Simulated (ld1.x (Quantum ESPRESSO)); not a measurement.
# Building the TM potential for neptunium (Np) (PW91, scalar-relativistic).

neptunium, norm-conserving Troullier–Martins (Kleinman–Bylander form), made with ld1.x (Quantum ESPRESSO) 7.5 (PW91, scalar-relativistic). Core [Xe] 4f14 5d10, reference 5f4 6s2 6p6 6d1 7s1.75 7p0 (charge +0.25). Waves: 6s (bound): rc 1.30 bohr; 6p (bound): rc 2.10 bohr; 6d (bound): rc 4.28 bohr; 5f (bound): rc 1.05 bohr. Local part: all-electron potential smoothed inside 3.65 bohr (lloc = -1). Core correction: Bessel-smoothed model core inside 0.65 bohr.

Occupied shells without a wave of their own: 7s. They enter only through the test configuration that unscreens the potential, and ld1.x also counts them in the model core charge.

What the tests gave:

* Cutoffs needed: 160 Ry and 200 Ry (the cutoffs (Ry, on a coarse ladder) from which the occupation-weighted sum of valence levels, in a spherical-Bessel basis at the reference potential, stays within 10 and 1 mRy of its value at 400 Ry)
* Ghost test: no extra level below or beside the all-electron valence levels (s, p, d, f tested) (spherical-Bessel basis up to 400 Ry, 20 bohr box)
* Largest excitation error: +1345 meV (all-electron minus pseudo) for 5f4 6s2 6p6 6d1 7s0 7p0, out of 7 test configurations

The potential misses its own reference levels by up to 0.7 eV. ld1.x takes every shell without a wave as core, so the model core holds the 7s electrons as well and exchange and correlation see them twice. This cancels in the reference configuration, but the file is broken for other ones, and its errors say nothing about a proper core correction.

Generation and tests took about 2.4 s on one core of a shared server CPU.
